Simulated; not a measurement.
Values are calculated unless marked as measured or tabulated.
Trend from Rf2+ to Hs2+: ionisation energy by Delta-SCF between NIST ground configurations, and size. Level of theory: scalar-relativistic Kohn-Sham, BLYP, spin-polarised, spherical densities, finite nucleus; open shells are filled with parallel spins first (spin-orbit coupling, left out, can overturn this in heavy ions); Fermi nuclear charge, rms radius of each element as measured or else 0.836 A^(1/3) + 0.57 fm (a radial shooting solver on a logarithmic mesh with Libxc functionals).

| species | configuration | IE (eV) | NIST (eV) | kind | outermost | <r> outermost (bohr) |
|---|---|---|---|---|---|---|
| Rf2+ | [Rn] 5f14 7s2 | 24.000 | 23.84 | theory | 7s | 2.83 |
| Db2+ | [Rn] 5f14 6d2 7s1 | 25.141 | 23 | theory | 7s | 2.74 |
| Sg2+ | [Rn] 5f14 6d3 7s1 | 26.466 | 25.8 | semi-emp. | 7s | 2.64 |
| Bh2+ | [Rn] 5f14 6d4 7s1 | 27.727 | 26.7 | semi-emp. | 7s | 2.55 |
| Hs2+ | [Rn] 5f14 6d5 7s1 | 29.398 | 29.3 | semi-emp. | 7s | 2.47 |

Reference values: NIST Atomic Spectra Database (exp. = measured, semi-emp. = semi-empirical, theory = theoretical value adopted there). Open shells are spherical and high-spin; term and fine-structure splittings are not resolved. Spin-orbit splitting is averaged out at the scalar-relativistic level.

Time and hardware: 10 timed runs behind this took 0.45 to 0.48 s of wall time each (median 0.46 s), on one thread (processor not recorded).
